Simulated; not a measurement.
Computed with an electronic-structure code on PBE0-D4/def2-TZVP structures; ΔE is electronic, products minus reactants. CBS: MP2 limit from def2 TZ/QZ plus the TZ coupled-cluster correction, frozen cores. This one scheme is used for every species. Functionals use def2-TZVPP. B3LYP here is the variant with VWN-RPA as its local correlation; programs differ in this. For Br outer-core shells are correlated without core-valence functions, which leaves a few kJ/mol of doubt a bond. Scalar relativity is left out up to krypton. Each species was taken in one conformer, which may not be the lowest.

`C[SiH2]BBr` + `C#CS` → `C#CSB[SiH2]C` + HBr  (ligand exchange at a B–Br bond)

```csv
level,ΔE (kJ/mol),difference from CCSD(T)/CBS
PBE-D4,-5.9,-24.8
r2SCAN-D4,2.5,-16.4
PBE0-D4,1.4,-17.5
B3LYP-D4,27.7,8.8
ωB97X-V,21.5,2.6
ωB97M-V,16.0,-2.9
B2PLYP,27.6,8.7
PBE,2.6,-16.3
r2SCAN,4.9,-14.0
PBE0,8.8,-10.1
B3LYP,41.1,22.2
HF/def2-TZVPP,96.7,77.8
MP2/def2-TZVPP,-5.8,-24.7
SCS-MP2/def2-TZVPP,15.9,-3.0
CCSD/def2-TZVPP,33.8,14.9
CCSD(T)/def2-TZVPP,17.9,-1.0
HF/def2-QZVPP,95.4,76.5
MP2/def2-QZVPP,-5.7,-24.6
SCS-MP2/def2-QZVPP,16.5,-2.4
HF/CBS(def2),95.2,76.3
MP2/CBS(def2),-4.8,-23.7
CCSD/CBS(def2),34.7,15.8
CCSD(T)/CBS,18.9,0
```

Largest T1 diagnostic among the species: 0.013.

The D4 term adds −13.4 kJ/mol with B3LYP and −7.4 kJ/mol with PBE0; it sums over pairs of atoms, weighted by their polarisabilities, and B3LYP, whose exchange is more repulsive, gets the larger term. In def2-TZVPP, CCSD(T) changes the Hartree–Fock value by −78.8 kJ/mol (the triples alone add −15.9 kJ/mol) and MP2 changes it by −102.5 kJ/mol.

CCSD(T)/CBS has its own doubt, a few kJ/mol and more with outer-core shells, so smaller differences from it don't rank the levels.

Wall times of runs on species here (2 to 13 atoms): PBE-D4/def2-TZVPP single point (4 runs), 0.55 to 4.6 s each on 2 to 4 threads; wB97X-V/def2-TZVPP single point (4 runs), 1.1 to 13 s each on 2 to 4 threads; PBE0-D4/def2-TZVP relaxation (4 runs), 2.5 to 74 s each on 2 to 4 threads; CCSD(T)/def2-QZVPP single point (2 runs), 6.5 s to 2.2 min each on 2 threads. They ran on various AMD EPYC and Intel Xeon processors (where recorded). Some hosts were shared, so the times are rough. The program was a development build.
